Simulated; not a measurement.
C2H10AlB⁺, that is AlMe2(k2-BH4) with one electron fewer. The state is a doublet with charge 1. Geometry r2SCAN-D4/def2-SVP, that of the neutral singlet; atoms count from 1.

```xyz
14

Al   -0.177   -0.034    0.016
C    -1.383    1.456   -0.327
H    -2.097    1.221   -1.135
H    -0.849    2.376   -0.616
H    -1.993    1.694    0.562
C    -0.671   -1.842    0.543
H     0.199   -2.515    0.612
H    -1.385   -2.293   -0.169
H    -1.172   -1.849    1.527
B     1.965    0.368   -0.209
H     2.344    1.470   -0.529
H     2.766   -0.515   -0.012
H     1.174   -0.041   -1.133
H     1.281    0.503    0.869
```

Estimate the Mulliken populations from the PBE0/def2-TZVP orbitals of the program.


| atom | charge (e) | spin (α − β) |
| --- | --- | --- |
| Al1 | 0.42 | 0.12 |
| C2 | -0.46 | 0.37 |
| H3 | 0.22 | 0.00 |
| H4 | 0.23 | 0.01 |
| H5 | 0.22 | 0.00 |
| C6 | -0.46 | 0.37 |
| H7 | 0.23 | 0.01 |
| H8 | 0.22 | 0.00 |
| H9 | 0.22 | 0.00 |
| B10 | -0.23 | 0.02 |
| H11 | 0.10 | 0.04 |
| H12 | 0.10 | 0.04 |
| H13 | 0.10 | 0.00 |
| H14 | 0.10 | 0.00 |
Mulliken values and Mayer orders depend strongly on the basis.

Where does the spin sit?

Summed by element: Al 0.12, C 0.74, H 0.11, B 0.02, of 1 unpaired in all. Largest on single atoms: C6 0.37, C2 0.37, Al1 0.12.

And the Mayer bond orders between bonded heavy atoms (over 0.3)?

Al1–C2 0.86 (1.95 Å); Al1–C6 0.86 (1.95 Å); Al1–B10 0.61 (2.19 Å).
